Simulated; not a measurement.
Values are calculated unless marked as measured or tabulated.
At83+, configuration 1s1 2p1 (not the ground configuration). Level of theory: scalar-relativistic Kohn-Sham, BLYP, spin-unpolarised, spherical densities, finite nucleus; Fermi nuclear charge, rms radius 5.5391 fm (a radial shooting solver on a logarithmic mesh with Libxc functionals).

Radial electron density D(r) = 4 pi r^2 rho(r):

```
   r/bohr * D(r) (the largest magnitude, 52.4, reaches the edge; | marks zero)
 0.001362 |         *
 0.001487 |          *
 0.001637 |            *
 0.001787 |             *
 0.001967 |               *
 0.002148 |                 *
 0.002365 |                   *
 0.002582 |                      *
 0.002842 |                        *
 0.003104 |                           *
 0.003417 |                             *
 0.003731 |                                *
 0.004107 |                                   *
 0.004521 |                                      *
 0.004936 |                                         *
 0.005434 |                                            *
 0.005934 |                                              *
 0.006531 |                                                 *
 0.007132 |                                                   *
 0.007851 |                                                    *
 0.008573 |                                                     *
 0.009437 |                                                      *
  0.01031 |                                                      *
  0.01134 |                                                     *
  0.01239 |                                                    *
  0.01363 |                                                 *
  0.01489 |                                               *
  0.01639 |                                           *
   0.0179 |                                        *
   0.0197 |                                    *
  0.02151 |                                 *
  0.02368 |                              *
  0.02586 |                           *
  0.02846 |                         *
  0.03133 |                       *
  0.03421 |                      *
  0.03766 |                    *
  0.04113 |                   *
  0.04527 |                  *
  0.04943 |                 *
  0.05441 |                *
  0.05942 |              *
  0.06541 |            *
  0.07142 |          *
  0.07862 |       *
  0.08585 |     *
   0.0945 |   *
   0.1032 |  *
   0.1136 | *
    0.124 |*
   0.1365 *
   0.1491 *
   0.1641 *
   0.1792 *
   0.1973 *
```

D(r) has 1 maximum, at r = 0.00967 bohr.

The calculation behind this took 0.04 s on one thread (processor not recorded).
